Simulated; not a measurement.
Reaction (redistribution): `C[S][Sn][OH]` + `CS[SiH3]` → `C[S][Sn][S]C` + silanol

Isolated molecules relaxed with PBE0-D4/def2-TZVP; ΔE leaves out vibrations. CBS: MP2 limit from def2 TZ/QZ plus the TZ coupled-cluster correction, frozen cores. DFT in def2-TZVPP. Elements past krypton have def2 core potentials. For Sn outer-core shells are correlated without core-valence functions, which leaves a few kJ/mol of doubt a bond. Each species was taken in one conformer, which may not be the lowest.

```json
{"species": "`C[S][Sn][OH]`", "B97M-V energy (Eh)": "-728.23166"}
{"species": "`CS[SiH3]`", "B97M-V energy (Eh)": "-729.27719"}
{"species": "`C[S][Sn][S]C`", "B97M-V energy (Eh)": "-1090.42739"}
{"species": "`O[SiH3]`", "B97M-V energy (Eh)": "-367.09867"}
```

(1) Work out ΔE.

(2) What do rigid-rotor, harmonic-oscillator terms from PBE0-D4/def2-TZVP frequencies (298.15 K, 1 bar) make of the CCSD(T)/CBS value? (Estimate.)

Largest T1 diagnostic among the species: 0.016.

Results:

(1) ΔE = (-1090.42739) + (-367.09867) − (-728.23166) − (-729.27719) = -0.01721 Eh = -10.8 kcal/mol. CCSD(T)/CBS gives -12.1 kcal/mol.

(2) The program gave: ΔZPE = +0.6 kcal/mol, ΔH = -11.4 kcal/mol, ΔS = -13 J/(mol·K), ΔG = -10.5 kcal/mol.

From PBE to PBE0 (25 % exact exchange), in def2-TZVPP and without D4, ΔE moves by −1.4 kcal/mol. At CCSD(T), def2-SVP lies +0.8 kcal/mol from the extrapolated value and def2-TZVPP −0.1 kcal/mol. Leaving LDA and LC-ωPBE aside and taking each functional with its dispersion term where it has one, the values, not all of them listed here, spread over 4.3 kcal/mol, from BHLYP-D4 to revPBE-D4. LDA lies −2.2 kcal/mol from PBE without D4.

Wall times of runs on species here (6 to 11 atoms): revPBE-D4/def2-TZVPP single point (4 runs), 0.8 to 5.5 s each on 2 to 4 threads, plus one NVIDIA H100 GPU for one of the runs; PBE0-D4/def2-TZVP vibrational analysis (4 runs), 22 s to 2.8 min each on 2 to 4 threads, plus one NVIDIA H100 GPU for one of the runs. They ran on various AMD EPYC, Arm Neoverse and Intel Xeon processors (where recorded). Some hosts and some GPUs were shared with other jobs. The program was a development build.
